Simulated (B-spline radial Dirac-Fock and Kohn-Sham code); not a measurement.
Core and valence levels of Rn²⁴⁺

System: the Rn²⁴⁺ ion, configuration [Kr] 4d10 4f14 5s2; nuclear rms radius 5.6915 fm (A = 222).

Level of theory: Dirac-Fock energy differences between relaxed states, corrected for Breit and QED terms; a B-spline atomic structure program. Correlation energy is missing from these numbers. Energies are counted from the vacuum level.

All terms are in eV, carry their sign (relaxation lowers the binding energy) and add up to the binding energy; ⟨r⟩ is the mean radius of the orbital in the initial state.

```tsv
subshell	−ε (Koopmans)	relaxation	Breit	QED	binding energy	⟨r⟩ (bohr)
K (1s)	99711.7	-85.11	-379.71	-201.81	99045.1	0.015
L1 (2s)	18820.0	-46.41	-45.63	-32.02	18695.9	0.062
L2 (2p1/2)	18101.6	-51.60	-75.42	-1.56	17973.0	0.051
L3 (2p3/2)	15345.2	-46.86	-42.38	-3.87	15252.1	0.060
M1 (3s)	5144.2	-21.75	-8.99	-7.54	5106.0	0.162
M2 (3p1/2)	4820.1	-23.09	-15.14	-0.59	4781.3	0.153
M3 (3p3/2)	4188.0	-20.58	-7.99	-1.02	4158.4	0.170
M4 (3d3/2)	3669.8	-23.76	-6.84	0.54	3639.7	0.147
M5 (3d5/2)	3538.4	-22.90	-4.56	0.20	3511.1	0.152
N1 (4s)	1710.4	-5.28	-2.23	-1.97	1701.0	0.354
N2 (4p1/2)	1565.5	-5.40	-3.67	-0.12	1556.3	0.355
N3 (4p3/2)	1402.5	-4.32	-1.80	-0.24	1396.1	0.387
N4 (4d3/2)	1169.6	-4.52	-1.32	0.14	1163.9	0.385
N5 (4d5/2)	1138.6	-4.18	-0.78	0.07	1133.7	0.395
N6 (4f5/2)	833.9	-4.70	-0.23	0.12	829.1	0.387
N7 (4f7/2)	826.3	-4.52	0.01	0.09	821.9	0.392
O1 (5s)	743.0	-0.48	-0.67	-0.56	741.3	0.707
```

For the deepest level, K (1s), the Breit terms make up -0.383 % of the binding energy, QED -0.204 % and orbital relaxation -0.086 %.

Spin-orbit splittings: 2p 2721.0 eV, 3p 622.9 eV, 3d 128.6 eV, 4p 160.2 eV, 4d 30.17 eV, 4f 7.16 eV.

Going to the tabulated ground configuration of the next ion removes an electron from O1 (5s), computed at 741.3 eV. NIST lists 760 ± 40 eV as the ionisation energy of this species (theoretical), +18.71 eV from the computed value, within the stated uncertainty.
